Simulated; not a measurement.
Kinetic energies: the exact non-interacting value of the Kohn-Sham orbitals and orbital-free approximations, in hartree. Species: Cn [Rn] 5f14 6d10 7s2; Kr3+ [Ar] 3d10 4s2 4p3. Method: non-relativistic Kohn-Sham, PBE, spin-polarised, spherical densities, point nucleus; computed with a radial shooting solver on a logarithmic mesh with Libxc functionals. Every spin shell is full or empty, so the densities are truly spherical. Functionals are evaluated on that one density, not self-consistently.

functional           Cn     Kr3+
exact           40936.4  2749.23
Thomas-Fermi      39245   2587.4
von Weizsacker    12934   1276.7
TF + vW           52180   3864.2
TF + vW/5         41832   2842.8
revAPBEK          41005   2758.2
Pearson           40634   2719.7
LKT               46680   3349.8
PG1               45399   3223.8
DePristo-Kress    40855   2747.0

Of two timed runs behind this, the shorter needed 0.16 s of wall time and the longer 0.34 s, on one thread (processor not recorded).
